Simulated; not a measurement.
Relaxations of different proposals for one formula. C2H9FSi2, drawn as C[Si](C)(F)[SiH3]. Multiplicity 1 throughout.

Atoms are numbered as in this geometry, which each start damages in one way:

```xyz
14

C      1.0183    -1.4856    -0.2987
Si     0.2751     0.0412     0.4759
C      0.8414     1.5538    -0.4592
F      0.7688     0.1548     2.0840
Si    -1.9512    -0.0931     0.3873
H      0.6918    -1.5595    -1.3563
H      0.6792    -2.3840     0.2568
H      2.1248    -1.4200    -0.2566
H      0.3973     2.4603     0.0009
H      0.5150     1.4779    -1.5168
H      1.9478     1.6214    -0.4173
H     -2.3748    -0.1920    -1.0172
H     -2.3970    -1.2861     1.1219
H     -2.5365     1.1108     0.9953
```
Charge 0, spin multiplicity 1.

Calculation: PBE0/def2-TZVP, restricted as run.

```
                                          start  first stationary point      final structure  point group  ΔE (kcal/mol)
-  --------------------------------------------  ----------------------  -------------------  -----------  -------------
A                bond Si2-F4 stretched by 1.4 A                 minimum           same bonds           Cs            0.0
B  every atom displaced at random, sigma 0.10 A                 minimum           same bonds           Cs            0.0
C             positions of C3 and Si5 exchanged                 minimum           same bonds           Cs            0.0
D               bond Si5-H13 stretched by 0.9 A                 minimum           same bonds           Cs            0.0
E             positions of Si2 and C3 exchanged                 minimum  CC(F)([SiH3])[SiH3]           Cs           72.2
F                all coordinates scaled by 0.85                 minimum           same bonds           Cs            0.0
G                all coordinates scaled by 1.40                 minimum           same bonds           Cs            0.0
```

ΔE is the electronic energy of the final structure above the lowest one found. Bonds are judged by distance (1.2 times the sum of covalent radii, 1.32 for bridging hydrogen, 1.5 where pieces are held stiffly; atoms across a flat four-ring of two O, N, S or halogen bridges, and doubly bridged s-block atoms, are not joined). These are local relaxations, not a global search.
